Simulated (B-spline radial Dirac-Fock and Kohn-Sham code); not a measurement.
Model: one-electron (LDA, Dirac) transition rates at Dirac-Fock energies. Program: a B-spline atomic structure program. Free neutral atoms.

Q: Order these holes by fluorescence yield, smallest first.
A. Zr L3 (2p3/2)
B. Db L2 (2p1/2)
C. Nd L2 (2p1/2)
D. I M5 (3d5/2)
E. Pa L3 (2p3/2)

A: D (0.000352), A (0.0311), C (0.135), E (0.429), B (0.589).

Q: Order these holes by natural width, smallest first.
A. Si L3 (2p3/2)
B. Sg L2 (2p1/2)
C. Te L2 (2p1/2)
D. Sc L2 (2p1/2)
E. Cd L2 (2p1/2)

A: A (0.0190 eV), D (0.234 eV), E (2.45 eV), C (2.87 eV), B (14.3 eV).

Values without a named source are computed, but for edge energies of neutral atoms, which are taken from tables.
